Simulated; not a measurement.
Problem. Valence configurations of the protactinium ion Pa3+ (all share [Rn]). All-electron calculation, scalar-relativistic Kohn-Sham, PBE, spin-polarised, spherical densities, finite nucleus; open shells are filled with parallel spins first (spin-orbit coupling, left out, can overturn this in heavy ions); Fermi nuclear charge, rms radius 5.6995 fm. Program: a radial shooting solver on a logarithmic mesh with Libxc functionals. Order these by energy: 5f0.5 6d1 7p0.5; 5f2; 5f1 7p1; 7s2; 6d2; 5f1.5 7p0.5; 5f1 7s1.

Solution. From the lowest, in eV above it: 5f2 0.000; 5f1 7s1 4.668; 5f1.5 7p0.5 4.870; 6d2 8.679; 5f0.5 6d1 7p0.5 9.667; 5f1 7p1 10.723; 7s2 13.225. NIST lists [Rn] 5f2 as the ground configuration; this level of theory agrees among the configurations tried. The energies are those of spherical high-spin densities, not of single terms.

Cost: 7 timed runs behind this needed 0.34 to 0.36 s of wall time each (median 0.35 s), on one thread (processor not recorded).
